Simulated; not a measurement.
Molecule: ReCl, net charge 0, quintet state. The spin state was set by rule; other spins were not relaxed. SMILES: [Cl][Re]

Atoms: Re1, Cl2. Bonds: Re1-Cl2.

Optimised bond lengths (Å) and angles (degrees) at several levels: PBE/def2-TZVP with the program; B3LYP-D3(BJ)/def2-TZVP with the program; MP2/def2-TZVP with the program.

| coordinate | PBE/def2-TZVP | B3LYP-D3(BJ)/def2-TZVP | MP2/def2-TZVP |
|---|---|---|---|
| Re1-Cl2 | ___ | 2.210 | 2.226 |

Task: Some entries are withheld; supply them.

Result: 
- Re1-Cl2, PBE/def2-TZVP: 2.188
